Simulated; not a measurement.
The numbers below are computed, except where a source is named.
Species: neutral radium. Configuration: [Rn] 7s2 (the NIST ground configuration).

Code: a radial shooting solver on a logarithmic mesh with Libxc functionals. Model: Dirac Kohn-Sham, exchange-only LDA, spin-unpolarised, spherical densities, point nucleus.

Energy parts (eV):
part                   energy
total              -681049.62
kinetic             816971.78
electron-nucleus  -1743662.62
Hartree             257052.38
exchange            -11411.16

Orbitals (lengths in bohr, moments of r in powers of bohr):
[
 {"orbital": "1s1/2", "occ.": "2", "eigenvalue (eV)": "-103941.7", "<r^4>": "2.473e-07", "<r>": "0.01456"},
 {"orbital": "2s1/2", "occ.": "2", "eigenvalue (eV)": "-19081.35", "<r^4>": "0.00003434", "<r>": "0.06045"},
 {"orbital": "2p1/2", "occ.": "2", "eigenvalue (eV)": "-18373.85", "<r^4>": "0.00001990", "<r>": "0.04922"},
 {"orbital": "2p3/2", "occ.": "4", "eigenvalue (eV)": "-15300.46", "<r^4>": "0.00003512", "<r>": "0.05891"},
 {"orbital": "3s1/2", "occ.": "2", "eigenvalue (eV)": "-4730.171", "<r^4>": "0.001228", "<r>": "0.1573"},
 {"orbital": "3p1/2", "occ.": "2", "eigenvalue (eV)": "-4409.122", "<r^4>": "0.001050", "<r>": "0.1481"},
 {"orbital": "3p3/2", "occ.": "4", "eigenvalue (eV)": "-3709.642", "<r^4>": "0.001591", "<r>": "0.1656"},
 {"orbital": "3d3/2", "occ.": "4", "eigenvalue (eV)": "-3192.466", "<r^4>": "0.001020", "<r>": "0.1432"},
 {"orbital": "3d5/2", "occ.": "6", "eigenvalue (eV)": "-3047.382", "<r^4>": "0.001151", "<r>": "0.1484"},
 {"orbital": "4s1/2", "occ.": "2", "eigenvalue (eV)": "-1157.900", "<r^4>": "0.02567", "<r>": "0.3438"},
 {"orbital": "4p1/2", "occ.": "2", "eigenvalue (eV)": "-1015.508", "<r^4>": "0.02648", "<r>": "0.3431"},
 {"orbital": "4p3/2", "occ.": "4", "eigenvalue (eV)": "-837.1911", "<r^4>": "0.03899", "<r>": "0.3789"},
 {"orbital": "4d3/2", "occ.": "4", "eigenvalue (eV)": "-607.8676", "<r^4>": "0.04231", "<r>": "0.3781"},
 {"orbital": "4d5/2", "occ.": "6", "eigenvalue (eV)": "-574.7599", "<r^4>": "0.04722", "<r>": "0.3891"},
 {"orbital": "4f5/2", "occ.": "6", "eigenvalue (eV)": "-274.2507", "<r^4>": "0.05630", "<r>": "0.3852"},
 {"orbital": "4f7/2", "occ.": "8", "eigenvalue (eV)": "-266.0205", "<r^4>": "0.05950", "<r>": "0.3908"},
 {"orbital": "5s1/2", "occ.": "2", "eigenvalue (eV)": "-239.8357", "<r^4>": "0.5079", "<r>": "0.7320"},
 {"orbital": "5p1/2", "occ.": "2", "eigenvalue (eV)": "-186.7984", "<r^4>": "0.6334", "<r>": "0.7677"},
 {"orbital": "5p3/2", "occ.": "4", "eigenvalue (eV)": "-147.4305", "<r^4>": "0.9531", "<r>": "0.8500"},
 {"orbital": "5d3/2", "occ.": "4", "eigenvalue (eV)": "-70.6867", "<r^4>": "1.859", "<r>": "0.9804"},
 {"orbital": "5d5/2", "occ.": "6", "eigenvalue (eV)": "-65.1203", "<r^4>": "2.117", "<r>": "1.012"},
 {"orbital": "6s1/2", "occ.": "2", "eigenvalue (eV)": "-33.7010", "<r^4>": "14.50", "<r>": "1.678"},
 {"orbital": "6p1/2", "occ.": "2", "eigenvalue (eV)": "-19.7043", "<r^4>": "26.46", "<r>": "1.921"},
 {"orbital": "6p3/2", "occ.": "4", "eigenvalue (eV)": "-14.0609", "<r^4>": "45.76", "<r>": "2.190"},
 {"orbital": "7s1/2", "occ.": "2", "eigenvalue (eV)": "-2.6395", "<r^4>": "1126", "<r>": "4.842"},
 {"orbital": "7p1/2", "occ.": "0", "eigenvalue (eV)": "-0.7643", "<r^4>": "4967", "<r>": "6.778"},
 {"orbital": "6d3/2", "occ.": "0", "eigenvalue (eV)": "-0.7345", "<r^4>": "1416", "<r>": "4.466"},
 {"orbital": "6d5/2", "occ.": "0", "eigenvalue (eV)": "-0.5306", "<r^4>": "2080", "<r>": "4.855"},
 {"orbital": "7p3/2", "occ.": "0", "eigenvalue (eV)": "-0.4523", "<r^4>": "10040", "<r>": "7.975"}
]

The highest occupied level is 7s1/2 at -2.639 eV. For comparison, the ionisation energy in NIST's Atomic Spectra Database is 5.278 eV (measured). In exact Kohn-Sham theory the highest level is minus the ionisation energy, but local and semilocal functionals leave it too shallow, through self-interaction and a potential that decays too fast; potentials with the right tail come closer.

The run behind this took 0.19 s of wall time on one thread (processor not recorded).
